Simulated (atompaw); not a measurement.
**Building the PAW (atompaw) potential for Pa (PBEsol, scalar-relativistic).**

```
Element                 : protactinium (Pa)
Generator               : atompaw 4.2.0.5
Type                    : PAW
Functional              : PBEsol
Relativity              : scalar-relativistic
Frozen core             : [Xe] 4f14 5d10
Valence charge          : 13
Reference configuration : 5f2 6s2 6p6 6d1 7s1 7p1
Partial waves           : 6s (bound): rc 2.05 bohr; 7s (bound): rc 3.00 bohr; 6p (bound): rc 3.00 bohr; 7p (bound): rc 3.00 bohr; 6d (bound): rc 3.00 bohr; 6d channel at 1.25 Ry: rc 3.00 bohr; 5f (bound): rc 3.00 bohr; 5f channel at 2.05 Ry: rc 3.00 bohr
Local potential         : troulliermartins scheme with l = 4 at 0 Ry, radius 2.65 bohr
Core correction         : smooth core density matched at 1.85 bohr
Augmentation charge     : besselshape compensation charge, radius 2.50 bohr; PAW radius 3.00 bohr; waves and projectors: custom rrkj vanderbiltortho
```

Poles of the logarithmic derivatives, all-electron (AE) and pseudo (PS). s: poles at -3.4, 2.5 (AE) and -3.4, 1.3, 3.7 (PS) Ry. p: poles at -1.5, 4.3 (AE) and -1.5, 4.2 (PS) Ry. d: poles at 0.8 (AE) and 0.8 (PS) Ry. f: poles at -0.1, 3.9 (AE) and -0.1, 4.0 (PS) Ry. Test radius 3.01 bohr.

- Cutoffs needed: 15 Ry and 21 Ry (the cutoffs (Ry, on a coarse ladder) from which the occupation-weighted sum of valence levels, in a spherical-Bessel basis at the reference potential, stays within 10 and 1 mRy of its value at 400 Ry)
- Ghost test: no extra level below or beside the all-electron valence levels (s, p, d, f tested) (spherical-Bessel basis up to 400 Ry, 20 bohr box)
- Lowest eigenvalue of the overlap operator: 0.01 (p channel)
- Overlap eigenvalues printed by atompaw (projector basis): 0.0227, 0.0459, 0.188, 1.05, 22.4, 34.5, 45.1, 2.92e+04
- Share of each valence orbital outside the PAW sphere: 6s 1 %, 7s 78 %, 6p 5 %, 7p 95 %, 6d 48 %, 5f 6 %

Time and hardware: the atompaw run behind this took 16 s on one thread (processor not recorded).
